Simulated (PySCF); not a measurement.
Isomers of C5H6F2O, one GFN2-xTB conformer each. Single-point energies are computed at PBE0/pcSseg-1 (PySCF, gas phase, no added dispersion term), electronic only.

Question: Rank them by PBE0/pcSseg-1 energy, lowest first (kcal/mol).
A. `[CH3:1][C:2](=[O:3])/[C:4]([F:5])=[CH:6]/[CH2:7][F:8]` with C1–C2–C4–F5 -1°, C4–C6–C7–F8 169°
B. `[CH2:1]=[CH:2]/[CH:3]=[CH:4]/[O:5][CH:6]([F:7])[F:8]` with C1–C2–C3–C4 179°, C3–C4–O5–C6 -10°, C4–O5–C6–F7 -167°
C. `F[C@@H]1C[C@]12CO[C@H]2F`
D. `[F:1][C:2]1=[CH:3][C@H:4]([F:5])[CH2:6][O:7][CH2:8]1` with C2–C3–C4–F5 139°, C3–C4–C6–O7 -50°, C4–C6–O7–C8 66°, C6–O7–C8–C2 -45°

Answer: A (0.0), D (4.2), B (7.2), C (23.4).

As drawn, the lowest has a C=O bond and a C=C bond outside aromatic rings, which the highest lacks; the highest has a three-membered ring, a four-membered ring and a quaternary carbon, which the lowest lacks. GFN2-xTB itself gives, in the same order: 11.0, 0.0, 17.0, 15.4. GFN2-xTB puts FC1=C[C@H](F)COC1 lowest instead; measured from each level's own lowest isomer, the values differ by up to 11.0 kcal/mol (CC(=O)/C(F)=C/CF: 11.0 against 0.0).

Q: Which frontier levels, dipoles and rotational constants go with these structures?

A: 
```csv
SMILES,"HOMO (eV, PBE0/pcSseg-1)",LUMO (eV),dipole (D),"A, B, C (MHz)"
CC(=O)/C(F)=C/CF,-7.86,-1.96,2.63,"4334, 1047, 853.9"
FC1=C[C@H](F)COC1,-7.61,-0.01,0.87,"3237, 1718, 1184"
C=C/C=C/OC(F)F,-6.82,-0.89,2.39,"5779, 897.8, 815.3"
F[C@@H]1C[C@]12CO[C@H]2F,-8.30,1.38,1.67,"3900, 1534, 1274"
```

Q: As an exercise, what shares would exp(−E/RT) give at 500 K from these electronic energies alone (no entropy, no degeneracies)?

A: RT = 0.994 kcal/mol: CC(=O)/C(F)=C/CF 98.5 %, FC1=C[C@H](F)COC1 1.4 %, C=C/C=C/OC(F)F 0.1 %, F[C@@H]1C[C@]12CO[C@H]2F under 0.1 %.

Run times: 4 timed runs behind this (PBE0/pcSseg-1 NMR shielding; inputs of 14 atoms) needed 15 to 49 s of wall time each, on one thread of Arm Neoverse V1 or Arm Neoverse V2 (where recorded). Some hosts were shared with other jobs.
